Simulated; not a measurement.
Reactions of C6H17ClHfN2O (`CC[O][Hf]([Cl])([N](C)C)[N](C)C`).

Computed with an electronic-structure code on PBE0-D4/def2-TZVP structures; ΔE is electronic, products minus reactants. CBS: MP2 limit from def2 TZ/QZ plus the TZ coupled-cluster correction, frozen cores. DFT in def2-TZVPP. B3LYP here is the variant with VWN-RPA as its local correlation; programs differ in this. def2 core potentials past Kr. For Ge, Hf, Sc, Se outer-core shells are correlated without core-valence functions, which leaves a few kJ/mol of doubt a bond. Scalar relativity is left out up to krypton. One conformer a species, not always the lowest.

```
                                                                                                             reaction  B3LYP-D4 (kJ/mol)  ωB97X-V (kJ/mol)  revPBE-D4 (kJ/mol)
                          `CC[O][Hf]([Cl])([N](C)C)[N](C)C` + `C1=NC1` → `CC1C=N1` + `C[O][Hf]([Cl])([N](C)C)[N](C)C`                  2                 3                   1
                          `CC[O][Hf]([Cl])([N](C)C)[N](C)C` + `C[SeH]` → `CC[Se]C` + `C[N](C)[Hf]([OH])([Cl])[N](C)C`                -27               -28                 -33
`CC[O][Hf]([Cl])([N](C)C)[N](C)C` + `[SiH3][GeH2][Cl]` → `C[CH2][GeH]([SiH3])[Cl]` + `C[N](C)[Hf]([OH])([Cl])[N](C)C`                -58               -58                 -62
   `CC[O][Hf]([Cl])([N](C)C)[N](C)C` + `[OH][Sc]([OH])[Cl]` → `C[O][Sc]([OH])[Cl]` + `C[O][Hf]([Cl])([N](C)C)[N](C)C`                 56                61                  58
```

Problem. Give the CCSD(T)/CBS values in the same order. (An estimate is asked.)

Solution. The calculation gave: 4, -36, -67, 65 kJ/mol.

Largest T1 diagnostic: 0.015, for `C[O][Sc]([OH])[Cl]`.

Wall-clock times of runs on species here (6 to 28 atoms): revPBE-D4/def2-TZVPP single point (11 runs), 0.9 to 9.5 s each on 2 to 11 threads, plus one NVIDIA H100 GPU for 3 of the runs; PBE0-D4/def2-TZVP vibrational analysis (7 runs), 30 s to 3.4 min each on 2 to 4 threads. They ran on various AMD EPYC, Arm Neoverse and Intel Xeon processors (where recorded). Some hosts and some GPUs were shared, so the times are rough. The program was a development build.
